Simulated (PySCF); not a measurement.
**From computed data to an observable: oscillator strength and radiative lifetime**

Al(Me)(OH)2(OH2) (CH7AlO3), SMILES O.[CH3][Al]([OH])[OH] (of its parts, which are bonded in the computed structure), neutral, multiplicity 1.

The structure is a stationary point at PBE0-D3(BJ)/def2-SVP. The values are those of a single conformer.

TDA-PBE0/def2-SVPD (PySCF 2.14.0) puts the first singlet state with f over 0.02 at 6.43 eV (vertical), with the transition dipole (-0.655, -0.603, 0.220) in atomic units.

Find the oscillator strength, the wavelength and the radiative lifetime that this transition would have in vacuum if emission retraced absorption.


|μ|² = 0.8410 au, so |μ| = 2.33 D. ΔE = 6.43/27.211 = 0.2363 hartree. f = (2/3) ΔE |μ|² = 0.132 (the program prints 0.132).
λ = 1239.84/6.43 = 193 nm; ν = 51861 cm⁻¹.
Einstein's coefficient A = 0.6670 ν² f s⁻¹ (ν in cm⁻¹) = 2.4e8 s⁻¹, so τ = 1/A = 4.2 ns. This state is S1. The figure is the radiative limit of this one transition; relaxation, internal conversion, crossing to triplets and a medium change what is measured.
